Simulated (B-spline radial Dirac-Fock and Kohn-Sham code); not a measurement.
**Scattering functions of Sr¹⁸⁺**

System: Sr¹⁸⁺, configuration [Ar] 3d2.

Input of the calculation (task.json; shells as n, l, electrons):

```json
{"items": [{
  "Z": 38,
  "q": 18,
  "cfg": [[1, 0, 2], [2, 0, 2], [2, 1, 6], [3, 0, 2], [3, 1, 6], [3, 2, 2]],
  "A": 88,
  "rrms": 4.224,
  "do": ["scatter"],
  "s": [0.0, 0.07, 0.08, 0.1, 0.12, 0.15, 0.17, 0.21, 0.25, 0.3, 0.36, 0.43, 0.51, 0.61, 0.73, 0.87, 1.05, 1.25, 1.5, 1.79, 2.14, 2.56, 3.07],
  "pz": [0, 0.1, 0.2, 0.3, 0.4, 0.5, 0.6, 0.8, 1.0, 1.2, 1.4, 1.6, 1.8, 2.0, 2.5, 3.0, 4.0, 5.0, 7.0, 10.0, 15.0, 20.0, 30.0, 40.0, 60.0, 100.0],
  "hv_scatter": [8047.8, 10000, 17479.3, 20000, 30000, 100000, 200000, 500000]
}]}
```

Command: `python xray_run.py task.json out`

Calculated with a radial B-spline solver, using relativistic Hartree-Fock (Dirac-Fock) wave functions, averaged over the configuration. f₀ is the Fourier transform of the spherical electron density, S the Waller-Hartree incoherent function, and s = sin θ/λ. The electron scattering factor follows from the Mott-Bethe formula f_e = 0.023934 Å⁻¹·(Z − f₀)/s².

```csv
s (Å⁻¹),f₀,S,f_e (Å)
0,20.000,0.000,–
0.07,19.912,0.090,88.350
0.08,19.885,0.117,67.743
0.1,19.821,0.182,43.509
0.12,19.743,0.261,30.344
0.15,19.601,0.404,19.571
0.17,19.490,0.515,15.329
0.21,19.230,0.774,10.187
0.25,18.923,1.078,7.305
0.3,18.478,1.511,5.192
0.36,17.867,2.095,3.718
0.43,17.067,2.840,2.710
0.51,16.072,3.741,2.018
0.61,14.765,4.884,1.494
0.73,13.201,6.208,1.114
0.87,11.502,7.617,0.838
1.05,9.662,9.168,0.615
1.25,8.134,10.566,0.457
1.5,6.871,11.930,0.331
1.79,5.962,13.143,0.239
2.14,5.180,14.294,0.172
2.56,4.337,15.402,0.123
3.07,3.386,16.437,0.088
```

f₀ starts at the number of electrons, 20, and has fallen to half at s ≈ 1.02 Å⁻¹. The sum of ⟨r²⟩ over the electrons is 2.442 bohr². For an ion f_e diverges as s goes to zero, because of the net charge.
